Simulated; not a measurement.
Cl₂H₂NY, SMILES `[NH2][Y]([Cl])[Cl]`. Charge 0, multiplicity 1. Y: def2 effective core potential.

```xyz
6

N    -0.111   -1.195   -0.176
Y     0.080    0.876    0.127
Cl    1.901    1.995   -1.098
Cl   -1.539    1.906    1.672
H     0.469   -1.774   -0.773
H    -0.799   -1.807    0.248
```

Task: List the harmonic frequencies (cm⁻¹, unscaled) at PBE0-D4/def2-TZVP. (Estimate.)

Result: The calculation gave: 44, 76, 105, 329, 339, 360, 451, 559, 598, 1547, 3532, 3619.

Task: Is this a minimum?

Result: Yes, all 12 modes are real.

Task: Give the ideal-gas thermochemistry at 298.15 K and 1 bar (rigid rotor, harmonic oscillator; point group C2v, symmetry number 2).

Result: Zero-point energy 69.1 kJ/mol; H(298) − E = 89.7 kJ/mol; entropy 361.5 J/(mol·K), of which translation 173.3, rotation 113.8, vibration 74.4; G(298) − E = -18.0 kJ/mol. Modes under 100 cm⁻¹ are hindered rotations or soft bends, so the harmonic entropy is rough.

Task: Rotational constants (cm⁻¹)?

Result: 0.1118, 0.04854, 0.03384.

Wall times of runs on this molecule (6 atoms): PBE0-D4/def2-TZVP relaxation, 21 s; PBE0-D4/def2-TZVP vibrational analysis, 61 s. They ran on 4 threads (processor not recorded). The program was a development build.
